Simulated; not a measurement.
PBE against B3LYP (VWN5) for MoO2Cl2, multiplicity 1. Each level is taken at its own relaxed geometries (where no basis is named, def2-TZVP with def2 ECPs; DFT functionals carry a dispersion term only where D3 is named).

The structure compared is the lowest at B3LYP (VWN5) among those that both levels reach and that pass the checks made (modes over 15 cm⁻¹, clear bonding, no singlet with degenerate open orbitals and, where defined, T1 under 0.022 for singlets or 0.03 for open shells and <S²> within 0.1 of the pure value). Its geometry at B3LYP (VWN5):

```xyz
5

Mo    -0.0770    -0.0770     0.0000
Cl     1.9313    -0.2886    -1.0193
Cl    -0.2886     1.9313     1.0193
O     -1.3019    -0.2637    -1.1305
O     -0.2637    -1.3019     1.1305
```
Charge 0, spin multiplicity 1.

```tsv
quantity	PBE	B3LYP (VWN5)	PBE − B3LYP (VWN5)
Cs saddle (four-coordinate with largest angles of 163° and 163°, trans Cl/O, Cl/O; mode on O atoms) above the C2v minimum (kcal/mol)	83.6	86.8	-3.1
mean Cl–Mo bond (Å)	2.256	2.262	-0.006
mean O–Mo bond (Å)	1.690	1.677	+0.013
highest mode (cm⁻¹)	1009	1051	-42
harmonic zero-point energy (kcal/mol)	5.63	5.79	-0.16
```

Energy differences are electronic, without zero-point terms. The ab initio and DFT runs are restricted. Only some starts were tried; other isomers or loose complexes may lie lower. Modes are matched by rank, not by symmetry. 

B3LYP (VWN5) is itself an approximate functional, so these are differences between two approximations. Differences are taken before rounding.
Like structures have the same bonds, angles within 12° and torsions within 30°; open shells and d-metal species must also agree within 0.045 Å and 12 % in the top mode, and such a diatomic may not be both longer by over 0.015 Å and stiffer by over 3 % at one level, to screen out the grossest mismatches of electronic state.
Bonds are judged by distance (1.2 times the sum of covalent radii, 1.32 for bridging hydrogen, 1.5 where pieces are held stiffly; atoms across a flat four-ring of two O, N, S or halogen bridges, and doubly bridged s-block atoms, are not joined).
